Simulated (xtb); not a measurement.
xtb input (GFN1-xTB):

```bash
xtb mol.xyz --gfn 1 --sp --chrg 1 --uhf 0
```
mol.xyz:
```
3

Cl    -0.00000000    -0.00000000    -1.61347186
B      0.00000000     0.00000000     0.00000000
Cl     0.00000000     0.00000000     1.61347186
```

End of the output:

```
         :::::::::::::::::::::::::::::::::::::::::::::::::::::
         ::                     SUMMARY                     ::
         :::::::::::::::::::::::::::::::::::::::::::::::::::::
         :: total energy              -9.475930375146 Eh    ::
         :: gradient norm              0.007452285613 Eh/a0 ::
         :: HOMO-LUMO gap              5.656005337753 eV    ::
         ::.................................................::
         :: SCC energy                -9.542855544997 Eh    ::
         :: -> electrostatic           0.134752076979 Eh    ::
         :: repulsion energy           0.067815000420 Eh    ::
         :: dispersion energy         -0.000889830569 Eh    ::
         :: halogen bond corr.         0.000000000000 Eh    ::
         :: add. restraining           0.000000000000 Eh    ::
         :: total charge               1.000000000000 e     ::
         :::::::::::::::::::::::::::::::::::::::::::::::::::::

           -------------------------------------------------
          |                Property Printout                |
           -------------------------------------------------

    * Orbital Energies and Occupations

         #    Occupation            Energy/Eh            Energy/eV
      -------------------------------------------------------------
         1        2.0000           -1.2031988             -32.7407
         2        2.0000           -1.1927786             -32.4572
         3        2.0000           -0.8370061             -22.7761
         4        2.0000           -0.7554448             -20.5567
         5        2.0000           -0.7522838             -20.4707
         6        2.0000           -0.7522838             -20.4707
         7        2.0000           -0.7068342             -19.2339
         8        2.0000           -0.7068342             -19.2339 (HOMO)
         9                         -0.4989798             -13.5779 (LUMO)
        10                         -0.4989798             -13.5779
        11                         -0.4363370             -11.8733
        12                         -0.3528773              -9.6023
        13                         -0.3262004              -8.8764
        14                         -0.3262004              -8.8764
        15                         -0.3257561              -8.8643
        16                         -0.3257561              -8.8643
        17                         -0.3240810              -8.8187
        18                         -0.3240810              -8.8187
        19                         -0.2029202              -5.5217
       ...                                ...                  ...
Note: The following floating-point exceptions are signalling: IEEE_DENORMAL
normal termination of xtb
        22                          0.6973759              18.9766
      -------------------------------------------------------------
                  HL-Gap            0.2078544 Eh            5.6560 eV
             Fermi-level           -0.6029070 Eh          -16.4059 eV

  Mulliken/CM5 charges         n(s)   n(p)   n(d)
     1Cl    0.28439  0.38702   1.907  4.822 -0.014
     2B     0.43123  0.22596   0.971  1.598  0.000
     3Cl    0.28439  0.38702   1.907  4.822 -0.014

Wiberg/Mayer (AO) data.
largest (>0.10) Wiberg bond orders for each atom

 ---------------------------------------------------------------------------
     #   Z sym  total        # sym  WBO       # sym  WBO       # sym  WBO
 ---------------------------------------------------------------------------
     1  17 Cl   1.847 --     2 B    1.671     3 Cl   0.177
     2   5 B    3.341 --     3 Cl   1.671     1 Cl   1.671
     3  17 Cl   1.847 --     2 B    1.671     1 Cl   0.177
 ---------------------------------------------------------------------------

Topologies differ in total number of bonds
Writing topology from bond orders to xtbtopo.mol

 dipole moment from electron density (au)
     X       Y       Z
   0.0000  -0.0000   0.0000  total (Debye):    0.000

           -------------------------------------------------
          | TOTAL ENERGY               -9.475930375146 Eh   |
          | GRADIENT NORM               0.007452285613 Eh/α |
          | HOMO-LUMO GAP               5.656005337753 eV   |
           -------------------------------------------------

------------------------------------------------------------------------
------------------------------------------------------------------------
 total:
 SCF:
```
